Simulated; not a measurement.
Computed with an electronic-structure code on PBE0-D4/def2-TZVP structures; ΔE is electronic, products minus reactants. CCSD(T)/CBS adds triple-zeta CCSD(T) − MP2 to the extrapolated MP2 energy (def2 sets, frozen cores). This one scheme is used for every species. Each species was taken in one conformer, which may not be the lowest.

`OC[SiH2]O[SiH3]` + `O=CO` → `O=CO[SiH2]CO` + `O[SiH3]`  (ligand exchange at the Si–O bond)

```
          species  CCSD/def2-TZVPP energy (Eh)
`OC[SiH2]O[SiH3]`                   -771.25652
           `O=CO`                   -189.48288
   `O=CO[SiH2]CO`                   -594.11676
        `O[SiH3]`                   -366.61114
```

Work out ΔE.

ΔE = (-594.11676) + (-366.61114) − (-771.25652) − (-189.48288) = 0.01150 Eh = +7.2 kcal/mol. CCSD(T)/CBS gives +6.7 kcal/mol.

Largest T1 diagnostic among the species: 0.016.

In def2-TZVPP, CCSD(T) changes the Hartree–Fock value by −1.0 kcal/mol (the triples alone add −0.3 kcal/mol) and MP2 changes it by −1.0 kcal/mol. The D4 term adds +0.9 kcal/mol with B3LYP and +0.5 kcal/mol with PBE0; it sums over pairs of atoms, weighted by their polarisabilities, and B3LYP, whose exchange is more repulsive, gets the larger term.

B3LYP here is the variant with VWN-RPA as its local correlation; programs differ in this.

Wall times of runs on species here (5 to 13 atoms): PBE0-D4/def2-TZVPP single point (4 runs), 1 to 3.8 s each; CCSD(T)/def2-TZVPP single point (4 runs), 5.5 s to 5.6 min each. They ran on 2 to 4 threads of various AMD EPYC and Arm Neoverse processors (where recorded). Some hosts were shared with other jobs. The program was a development build.
